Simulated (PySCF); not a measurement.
Species: W(C(OH)H)(CO)5, C6H2O6W (singlet state).
Bonds: W1–C2, W1–C6, W1–C8, W1–C10, W1–C12, W1–C14, C2–O3, C6–O7, C8–O9, C10–O11, C12–O13, C14–O15. Hydrogens: H4 on C2; H5 on O3.

The calculation used PySCF 2.14.0, PBE0-D3(BJ)/def2-SVP geometry optimisation, gas phase, def2 core potentials past Kr.

(1) Give the optimised bond lengths and angles.

## Answers

(1) 
```json
{"bond": "W1–C2", "length (Å)": "2.104"}
{"bond": "W1–C6", "length (Å)": "2.088"}
{"bond": "W1–C8 and 3 like bonds", "length (Å)": "2.068"}
{"bond": "C2–O3", "length (Å)": "1.315"}
{"bond": "C2–H4", "length (Å)": "1.111"}
{"bond": "O3–H5", "length (Å)": "0.969"}
{"bond": "C6–O7", "length (Å)": "1.144"}
{"bond": "C8–O9 and 3 like bonds", "length (Å)": "1.144"}
```

Bonds in one row agree within 0.01 Å and their mean is given. A selection of angles:
```json
{"angle": "C2–W1–C6", "degrees": "178.7"}
{"angle": "C2–W1–C8", "degrees": "90.1"}
{"angle": "C6–W1–C8", "degrees": "90.4"}
{"angle": "C6–W1–C12", "degrees": "91.4"}
{"angle": "C8–W1–C10", "degrees": "179.0"}
{"angle": "C8–W1–C12", "degrees": "87.5"}
{"angle": "C8–W1–C14", "degrees": "92.1"}
{"angle": "C10–W1–C14", "degrees": "88.8"}
{"angle": "C12–W1–C14", "degrees": "178.3"}
{"angle": "W1–C2–O3", "degrees": "126.7"}
{"angle": "W1–C6–O7", "degrees": "179.7"}
{"angle": "W1–C8–O9", "degrees": "179.2"}
{"angle": "H5–O3–C2", "degrees": "112.3"}
```

Dihedral angles: H5–O3–C2–W1 180° (antiperiplanar). The mirror-image conformer, all signs reversed, is as good.

The 6 C–W bonds span 2.064 Å (W1–C14) to 2.104 Å (W1–C2), a spread of 0.040 Å. The C–O distances run from 1.143 Å (C8–O9) to 1.315 Å (C2–O3), a spread of 0.172 Å. W1 (tungsten bonded to 6 C) is octahedral (the three widest angles are 179.0°, 178.7° and 178.3°, the others run from 87.5° to 92.1°).

Point group: near Cs, missed by 0.24 Å at most; the miss may be what the optimiser left on a soft mode. Stationary, but not proved a minimum. Torsions: W1–C2–O3–H 180°.

Time and hardware: the PBE0-D3(BJ)/def2-SVP geometry optimisation behind this (15 atoms in its input) took 14 min (wall time) on one thread of Intel Xeon at 2.5 GHz, with a peak memory of 1.1 GiB. The host was shared with other jobs, which can slow a run.
